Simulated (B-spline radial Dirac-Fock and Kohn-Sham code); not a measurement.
Photoelectron lines of Sg at 7380 eV

System: neutral seaborgium, configuration [Rn] 5f14 6d4 7s2 (predicted ground configuration).

Input of the calculation (task.json; shells as n, l, electrons):

```json
{"items": [{
  "Z": 106,
  "q": 0,
  "cfg": [[1, 0, 2], [2, 0, 2], [2, 1, 6], [3, 0, 2], [3, 1, 6], [3, 2, 10], [4, 0, 2], [4, 1, 6], [4, 2, 10], [4, 3, 14], [5, 0, 2], [5, 1, 6], [5, 2, 10], [5, 3, 14], [6, 0, 2], [6, 1, 6], [6, 2, 4], [7, 0, 2]],
  "A": 269,
  "rrms": 5.9666,
  "do": ["binding", "quiet", "photo"],
  "hv": [27.6, 28.0, 144.0, 187.0, 325.0, 350.0, 683.0, 1030.0, 2050.0, 2370.0, 3590.0, 3830.0, 5660.0, 6080.0, 6170.0, 7380.0, 7930.0, 18000.0, 26800.0, 35800.0, 55000.0, 68800.0, 79400.0, 79700.0]
}]}
```

Command: `python xray_run.py task.json out`

These are calculated numbers from a radial B-spline solver; the model is the independent-particle Dirac-Slater model, thresholds from Dirac-Fock. The asymmetry parameter β is from the dipole term alone. Kinetic energies are from the vacuum level. Open shells are spread statistically over j, without multiplet splitting.

```csv
subshell,electrons,binding (eV),kinetic (eV),σ (kb),β
3p3/2,4,6365.7,1014.3,37.6,0.93
3d3/2,4,5641.5,1738.5,53.7,0.87
3d5/2,6,5299.9,2080.1,?,?
4s,2,2451.1,4928.9,3.26,1.48
4p1/2,2,2225.5,5154.5,4.23,1.63
4p3/2,4,1694.7,5685.3,10.9,1.58
4d3/2,4,1345.2,6034.8,10.7,1.38
4d5/2,6,1254.6,6125.4,13.9,1.37
4f5/2,6,793.6,6586.4,4.38,1.03
4f7/2,8,768.3,6611.7,5.24,0.99
5s,2,607.9,6772.1,1.03,1.52
5p1/2,2,510.0,6870.0,1.26,1.71
5p3/2,4,367.9,7012.1,2.93,1.65
5d3/2,4,224.0,7156.0,2.42,1.45
5d5/2,6,202.9,7177.1,3.08,1.39
5f5/2,6,36.54,7343.5,0.698,1.03
5f7/2,8,32.93,7347.1,0.818,0.98
6s,2,100.7,7279.3,0.232,1.54
6p1/2,2,66.79,7313.2,0.248,1.72
6p3/2,4,40.82,7339.2,0.486,1.66
6d3/2,1.6,6.96,7373.0,0.0768,1.46
6d5/2,2.4,5.86,7374.1,0.0856,1.39
7s,2,8.15,7371.9,0.0243,1.54
```

Q: What are σ and β for 3d5/2?

A: σ = 69.6 kb, the largest of all subshells and 31 % of the total, and β = 1.11.

Run: 16 s of CPU time on 1 thread of Neoverse-N1 (shared host), peak memory 0.56 GiB.
